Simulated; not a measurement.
`[CH3][SnH2][SiH2]Cl` + `[CH3][AlH2]` → `[CH3][SnH2][CH2][AlH2]` + `[SiH3]Cl`  (formal exchange of groups at the Sn–Si bond)

Calculated with an electronic-structure code (gas phase, PBE0-D4/def2-TZVP geometries, no zero-point term in ΔE). CCSD(T)/CBS adds triple-zeta CCSD(T) − MP2 to the extrapolated MP2 energy (def2 sets, frozen cores). This one scheme is used for every species. Functionals use def2-TZVPP. B3LYP here is the variant with VWN-RPA as its local correlation; programs differ in this. def2 core potentials past Kr. For Sn outer-core shells are correlated without core-valence functions, which leaves a few kJ/mol of doubt a bond. Each species was taken in one conformer, which may not be the lowest.

`[CH3][SnH2][SiH2]Cl`:

```xyz
11

C    -1.529   -0.687    0.923
Sn    0.188   -0.937   -0.331
Si    1.402    1.314   -0.552
Cl   -0.011    2.766   -0.977
H    -2.106   -1.612    0.950
H    -1.217   -0.431    1.935
H    -2.153    0.114    0.528
H    -0.296   -1.475   -1.880
H     1.242   -2.110    0.339
H     2.074    1.718    0.710
H     2.405    1.338   -1.647
```

`[CH3][AlH2]`:

Z-matrix (Å, degrees):
```
C
Al 1 1.950
H 1 1.093 2 112.5
H 1 1.093 2 112.6 3 123.1
H 1 1.097 2 109.5 3 -118.4
H 2 1.590 1 120.6 3 29.8
H 2 1.590 1 120.6 3 -151.5
```

`[CH3][SnH2][CH2][AlH2]`:

Z-matrix (Å, degrees):
```
Sn
C 1 2.162
Al 1 3.249 2 35.1
C 1 2.138 2 110.6 3 -116.8
H 1 1.728 2 107.2 3 1.7
H 1 1.711 2 110.7 3 118.8
H 2 1.093 1 106.0 3 121.4
H 2 1.092 1 106.9 3 -122.1
H 3 1.589 1 112.7 2 110.4
H 3 1.590 1 109.6 2 -112.7
H 4 1.090 1 109.7 2 -62.9
H 4 1.090 1 109.5 2 56.8
H 4 1.090 1 110.4 2 176.8
```

`[SiH3]Cl`:

Cartesian coordinates in Å:
```
Si 0.017 -0.005 0.127
Cl -0.252 0.074 -1.907
H -1.032 -0.875 0.707
H -0.093 1.368 0.670
H 1.360 -0.563 0.403
```

| level | ΔE (kJ/mol) |
| --- | --- |
| r2SCAN-D4 | 30.7 |
| PBE0-D4 | 35.2 |
| PBE | 37.3 |
| PBE0 | 35.2 |
| B3LYP | 32.8 |
| HF/def2-TZVPP | 24.8 |
| CCSD(T)/def2-TZVPP | 19.7 |
| SCS-MP2/def2-QZVPP | 16.7 |

Question: What does CCSD(T)/CBS give? (Estimate.)

Answer: the program gave: +21.2 kJ/mol. The listed levels differ from it by 9.5, 14.0, 16.1, 14.0, 11.6, 3.6, -1.5, -4.5 kJ/mol.

Largest T1 diagnostic among the species: 0.011.

In def2-TZVPP, CCSD(T) changes the Hartree–Fock value by −5.1 kJ/mol (the triples alone add −1.4 kJ/mol) and MP2 changes it by −8.4 kJ/mol.

CCSD(T)/CBS has its own doubt, a few kJ/mol and more with outer-core shells, so smaller differences from it don't rank the levels.

Wall times of runs on species here (5 to 13 atoms): PBE0-D4/def2-TZVPP single point (4 runs), 1.1 to 3.8 s each on 2 to 4 threads; r2SCAN-D4/def2-TZVPP single point (4 runs), 2.3 to 6 s each on 2 to 4 threads; PBE0-D4/def2-TZVP vibrational analysis (2 runs), 13 to 36 s each on 2 threads; PBE0-D4/def2-TZVP relaxation (4 runs), 4.3 s to 1.8 min each on 2 to 4 threads; CCSD(T)/def2-TZVPP single point (4 runs), 2.6 s to 4.4 min each on 2 to 4 threads; CCSD(T)/def2-QZVPP single point (2 runs), 24 s to 6.2 min each on 2 threads. The processor was Arm Neoverse V1 (where recorded). Some hosts were shared, so the times are rough. The program was a development build.
